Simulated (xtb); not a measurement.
xtb input (GFN2-xTB):

```bash
xtb mol.xyz --gfn 2 --sp --chrg 0 --uhf 1
```
mol.xyz:
```
6

B      0.65678771     0.52264725     0.14110167
F      1.16914149     1.25053842    -0.82098580
C     -0.55529726    -0.43707369    -0.13540889
F     -0.97676597    -1.13610807     0.99175585
H     -0.27938564    -1.16432713    -0.91029487
H     -1.40414894     0.14365984    -0.51969064
```

Output:

```
           -------------------------------------------------
          |                Calculation Setup                |
           -------------------------------------------------

           -------------------------------------------------
          |                 G F N 2 - x T B                 |
           -------------------------------------------------

        Reference                      10.1021/acs.jctc.8b01176
      * Hamiltonian:
        H0-scaling (s, p, d)           1.850000    2.230000    2.230000
        zeta-weighting                 0.500000
      * Dispersion:
        s8                             2.700000
        a1                             0.520000
        a2                             5.000000
        s9                             5.000000
      * Repulsion:
        kExp                           1.500000    1.000000
        rExp                           1.000000
      * Coulomb:
        alpha                          2.000000
        third order                    shell-resolved
        anisotropic                    true
        a3                             3.000000
        a5                             4.000000
        cn-shift                       1.200000
        cn-exp                         4.000000
        max-rad                        5.000000

          ...................................................
          :                      SETUP                      :
          :.................................................:
          :  # basis functions                  18          :
          :  # atomic orbitals                  18          :
          :  # shells                           10          :
          :  # electrons                        23          :
          :  max. iterations                   250          :
          :  Hamiltonian                  GFN2-xTB          :
          :  restarted?                      false          :
          :  GBSA solvation                  false          :
          :  PC potential                    false          :
          :  electronic temp.          300.0000000     K    :
          :  accuracy                    1.0000000          :
          :  -> integral cutoff          0.2500000E+02      :
          :  -> integral neglect         0.1000000E-07      :
          :  -> SCF convergence          0.1000000E-05 Eh   :
          :  -> wf. convergence          0.1000000E-03 e    :
          :  Broyden damping             0.4000000          :
          :  net charge                          0          :
          :  unpaired electrons                  1          :
          ...................................................

 iter      E             dE          RMSdq      gap      omega  full diag
   1    -13.8328610 -0.138329E+02  0.785E+00    1.37       0.0  T
   2    -13.8609420 -0.280810E-01  0.469E+00    1.48       1.0  T
   3    -13.8622621 -0.132015E-02  0.101E+00    1.85       1.0  T
   4    -13.8651346 -0.287247E-02  0.438E-01    1.90       1.0  T
   5    -13.8651166  0.179969E-04  0.252E-01    1.89       1.0  T
   6    -13.8654672 -0.350588E-03  0.608E-02    1.89       1.0  T
   7    -13.8654636  0.360520E-05  0.330E-02    1.89       1.2  T
   8    -13.8654693 -0.571200E-05  0.113E-02    1.89       3.6  T
   9    -13.8654701 -0.790252E-06  0.177E-03    1.89      23.1  T
  10    -13.8654701 -0.182385E-07  0.138E-04    1.89     296.5  T
  11    -13.8654701 -0.105675E-10  0.377E-05    1.89    1082.9  T

   *** convergence criteria satisfied after 11 iterations ***

         #    Occupation            Energy/Eh            Energy/eV
      -------------------------------------------------------------
         1        2.0000           -0.8349439             -22.7200
       ...           ...                  ...                  ...
         6        2.0000           -0.5485119             -14.9258
         7        2.0000           -0.5421620             -14.7530
         8        2.0000           -0.5348969             -14.5553
         9        2.0000           -0.5204782             -14.1629
        10        2.0000           -0.4616958             -12.5634
        11        2.0000           -0.4511276             -12.2758
        12        1.0000           -0.3264915              -8.8843 (HOMO)
        13                         -0.2570373              -6.9943 (LUMO)
        14                          0.0177398               0.4827
        15                          0.1408681               3.8332
        16                          0.1749652               4.7610
        17                          0.2333451               6.3496
        18                          0.4486717              12.2090
      -------------------------------------------------------------
                  HL-Gap            0.0694541 Eh            1.8899 eV
             Fermi-level           -0.3402870 Eh           -9.2597 eV

 SCC (total)                   0 d,  0 h,  0 min,  0.002 sec
 SCC setup                      ...        0 min,  0.000 sec (  3.218%)
 Dispersion                     ...        0 min,  0.000 sec (  1.529%)
 classical contributions        ...        0 min,  0.000 sec (  0.731%)
 integral evaluation            ...        0 min,  0.000 sec ( 16.137%)
 iterations                     ...        0 min,  0.001 sec ( 50.555%)
 molecular gradient             ...        0 min,  0.001 sec ( 22.875%)
 printout                       ...        0 min,  0.000 sec (  4.546%)

         :::::::::::::::::::::::::::::::::::::::::::::::::::::
         ::                     SUMMARY                     ::
         :::::::::::::::::::::::::::::::::::::::::::::::::::::
         :: total energy             -13.797671792806 Eh    ::
         :: gradient norm              0.016568785198 Eh/a0 ::
         :: HOMO-LUMO gap              1.889943312323 eV    ::
         ::.................................................::
         :: SCC energy               -13.865470024054 Eh    ::
         :: -> isotropic ES            0.035997471879 Eh    ::
         :: -> anisotropic ES          0.000794202321 Eh    ::
         :: -> anisotropic XC         -0.005356355697 Eh    ::
         :: -> dispersion             -0.001774169315 Eh    ::
         :: repulsion energy           0.067798231248 Eh    ::
         :: add. restraining           0.000000000000 Eh    ::
         :: total charge              -0.000000000000 e     ::
         :::::::::::::::::::::::::::::::::::::::::::::::::::::

           -------------------------------------------------
          |                Property Printout                |
           -------------------------------------------------

    * Orbital Energies and Occupations

         #    Occupation            Energy/Eh            Energy/eV
      -------------------------------------------------------------
         1        2.0000           -0.8349439             -22.7200
         2        2.0000           -0.8051079             -21.9081
         3        2.0000           -0.6226413             -16.9429
         4        2.0000           -0.5657546             -15.3950
         5        2.0000           -0.5500680             -14.9681
         6        2.0000           -0.5485119             -14.9258
         7        2.0000           -0.5421620             -14.7530
         8        2.0000           -0.5348969             -14.5553
         9        2.0000           -0.5204782             -14.1629
        10        2.0000           -0.4616958             -12.5634
        11        2.0000           -0.4511276             -12.2758
        12        1.0000           -0.3264915              -8.8843 (HOMO)
        13                         -0.2570373              -6.9943 (LUMO)
        14                          0.0177398               0.4827
Note: The following floating-point exceptions are signalling: IEEE_DENORMAL
normal termination of xtb
        15                          0.1408681               3.8332
        16                          0.1749652               4.7610
        17                          0.2333451               6.3496
        18                          0.4486717              12.2090
      -------------------------------------------------------------
                  HL-Gap            0.0694541 Eh            1.8899 eV
             Fermi-level           -0.3402870 Eh           -9.2597 eV

     #   Z          covCN         q      C6AA      α(0)
     1   5 B        1.622     0.311    35.960    12.638
     2   9 F        0.722    -0.222    11.475     4.000
     3   6 C        3.529     0.023    21.389     6.800
     4   9 F        0.782    -0.261    11.880     4.071
     5   1 H        0.923     0.074     2.041     2.234
     6   1 H        0.923     0.074     2.041     2.234

 Mol. C6AA /au·bohr⁶  :        397.548788
 Mol. C8AA /au·bohr⁸  :       9804.842587
 Mol. α(0) /au        :         31.977321

Wiberg/Mayer (AO) data.
largest (>0.10) Wiberg bond orders for each atom

 ---------------------------------------------------------------------------
     #   Z sym  total        # sym  WBO       # sym  WBO       # sym  WBO
 ---------------------------------------------------------------------------
     1   5 B    2.374 --     2 F    1.236     3 C    1.042
     2   9 F    1.271 --     1 B    1.236
     3   6 C    3.872 --     1 B    1.042     6 H    0.938     5 H    0.938
                             4 F    0.934
     4   9 F    0.987 --     3 C    0.934
     5   1 H    0.994 --     3 C    0.938
     6   1 H    0.994 --     3 C    0.938
 ---------------------------------------------------------------------------

Topologies differ in total number of bonds
Writing topology from bond orders to xtbtopo.mol

molecular dipole:
                 x           y           z       tot (Debye)
 q only:        0.116       0.179      -0.267
   full:        0.015       0.228      -0.718       1.916
molecular quadrupole (traceless):
                xx          xy          yy          xz          yz          zz
 q only:        0.522      -2.637      -0.728       3.049       3.316       0.206
  q+dip:        1.269      -3.207      -0.375       3.647       4.518      -0.895
   full:        1.148      -3.845      -0.139       3.247       4.435      -1.009

           -------------------------------------------------
          | TOTAL ENERGY              -13.797671792806 Eh   |
          | GRADIENT NORM               0.016568785198 Eh/α |
          | HOMO-LUMO GAP               1.889943312323 eV   |
           -------------------------------------------------

------------------------------------------------------------------------
------------------------------------------------------------------------
 total:
 SCF:
```
